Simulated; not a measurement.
The numbers below are computed, except where a source is named.
These are the eigenvalues of the occupied orbitals of an atom or ion with whole-number occupations (eV). Level of theory: scalar-relativistic Kohn-Sham, SCAN, spin-polarised, spherical densities, finite nucleus; meta-GGA in the generalised Kohn-Sham scheme; Fermi nuclear charge, rms radius of each element as measured or else 0.836 A^(1/3) + 0.57 fm (a radial shooting solver on a logarithmic mesh with Libxc functionals).

1s up: -174313.2
1s down: -174313.2
2s up: -34914.73
2s down: -34914.61
2p up: -26900.05
2p down: -26899.92
3s up: -9288.595
3s down: -9288.551
3p up: -7132.648
3p down: -7132.592
3d up: -5715.320
3d down: -5715.215
4s up: -2615.748
4s down: -2615.577
4p up: -1915.773
4p down: -1915.646
4d up: -1373.416
4d down: -1373.253
4f up: -855.7398
4f down: -855.5673
5s up: -663.5012
5s down: -663.0575
5p up: -434.4579
5p down: -434.1606
5d up: -240.3656
5d down: -240.0854
6s up: -123.8688
6s down: -122.0933
6p up: -67.5555
6p down: -64.7133
5f up: -62.7478
5f down: -62.0037
7s up: -25.0931
6d up: -24.6454

Which element is it, and in what charge state? The configuration may be excited. Open shells, if any, are filled with parallel spins first.

Answer. Z = 108, hassium, charge +2: Hs2+ in [Rn] 5f14 6d5 7s1. The list shows which subshells hold electrons but not how many an open one holds; the 1s level, -6405.9 hartree, gives Z - s = 113.2 by -(Z - s)^2/2, which with screening and relativity narrows Z to a few neighbours, and the depths of the outer levels then fix element, charge and occupations together.

The calculation behind this took 0.32 s of wall time on one thread (processor not recorded).
